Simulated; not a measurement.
Reactions of C3H6OSe, SMILES `C=C([SeH])CO`.

Program: an electronic-structure code. Geometries: PBE0-D4/def2-TZVP. ΔE: electronic, gas phase. CCSD(T)/CBS is the MP2 limit (def2-TZVPP, def2-QZVPP) plus CCSD(T) − MP2 in def2-TZVPP, frozen cores. This one scheme is used for every species, atoms too. Functionals use def2-TZVPP. No spin–orbit coupling; open shells (•) take unrestricted orbitals. Spin–orbit coupling would lower the free atoms: a little for C, O; clearly for Se. Bonds to Se are less sure, by a few kJ/mol each and by 10 to 20 or more in all where they break to atoms, as the def2 sets lack core-valence functions. Scalar relativity is left out up to krypton. One conformer a species, not always the lowest.

```
                                                  reaction  B2PLYP (kJ/mol)  PBE-D4 (kJ/mol)  CCSD(T)/CBS(def2) (kJ/mol)
                            `C=C([SeH])CO` → `C[Se]C(C)=O`             -102             -112                         -88
               `C=C([SeH])CO` + NH₃ → `C=C([SeH])CN` + H₂O              -16              -21                         -21
         `C=C([SeH])CO` + `CC=S` → `CC(=S)[SeH]` + `C=CCO`              -28              -34                         -24
                          `C=C([SeH])CO` → `OC1([SeH])CC1`               21                7                          20
 `C=C([SeH])CO` + `FC[SiH3]` → `FC([SiH3])[SeH]` + `C=CCO`               -4               -7                          -5
              `C=C([SeH])CO` + H–F → `C=C(F)[SeH]` + CH₃OH               48               45                          66
                      `C=C([SeH])CO` + H₂ → H₂Se + `C=CCO`              -64              -52                         -57
                   `C=C([SeH])CO` → 3 C• + 6 H• + O• + Se•             4130             4298                        4184
`C=C([SeH])CO` + `C1[SiH2]S1` → `[SeH][SiH]1CS1` + `C=CCO`             -106             -106                        -107
                  `C=C([SeH])CO` + H₂O → `C=C(O)CO` + H₂Se                1               -2                          14
```

Largest T1 diagnostic: 0.016, for `CC=S`.

Wall-clock times of runs on species here (2 to 12 atoms): PBE-D4/def2-TZVPP single point (19 runs), 0.1 to 3.7 s each on 2 to 4 threads; PBE0-D4/def2-TZVPP single point (19 runs), 0.05 to 4.9 s each on 2 to 4 threads; CCSD(T)/def2-QZVPP single point (6 runs), 0.15 to 87 s each on 2 threads; MP2/def2-QZVPP single point (13 runs), 7 to 46 s each on 2 to 4 threads; PBE0-D4/def2-TZVP vibrational analysis (12 runs), 0.15 s to 3.4 min each on 2 to 4 threads; CCSD(T)/def2-TZVPP single point (19 runs), 0.1 s to 7.2 min each on 2 to 4 threads. They ran on various AMD EPYC and Arm Neoverse processors (where recorded). Some hosts were shared with other jobs. The program was a development build.
